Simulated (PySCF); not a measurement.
## How methods differ on the ionisation energy of Am⁷⁰⁺

Am⁷⁰⁺ [Ar] 3d7 (4F) → Am⁷¹⁺ [Ar] 3d6 (5D), as a difference of total energies. Computed with PySCF 2.14 in an even-tempered Gaussian basis (17 s from 22 bohr⁻², ratio 2.5; 13 p from 29 bohr⁻², ratio 2.5; 7 d from 29 bohr⁻², ratio 2.5; 4 f from 110 bohr⁻², ratio 2.7; 3 g from 170 bohr⁻², ratio 2.7), with the spin-free X2C one-electron Hamiltonian (Gaussian nucleus). Correlated levels: outer shells: [Ne] frozen; virtual orbitals above 40 to 60 times the deepest correlated orbital energy dropped. The calculations carry no spin-orbit coupling.

```json
{"method": "UHF", "ionisation energy (eV)": "8671.0"}
{"method": "LDA", "ionisation energy (eV)": "8668.4"}
{"method": "PBE", "ionisation energy (eV)": "8670.5"}
{"method": "PBE0", "ionisation energy (eV)": "8671.2"}
{"method": "r2SCAN", "ionisation energy (eV)": "8673.5"}
{"method": "BLYP", "ionisation energy (eV)": "8671.0"}
{"method": "BHandHLYP", "ionisation energy (eV)": "8671.9"}
{"method": "MP2 (outer shells)", "ionisation energy (eV)": "8672.1"}
{"method": "SCS-MP2 (outer shells)", "ionisation energy (eV)": "8672.3"}
```

Spin-orbit coupling is strong in these open shells (close to jj coupling). The scalar numbers leave it out and a first-order estimate fails, so it can dominate the gap to the real levels.

Breit and QED terms and the two-electron picture change are absent.

For comparison: 8590 ± 60 eV (theoretical estimate listed by NIST; NIST Atomic Spectra Database, ionization energies).
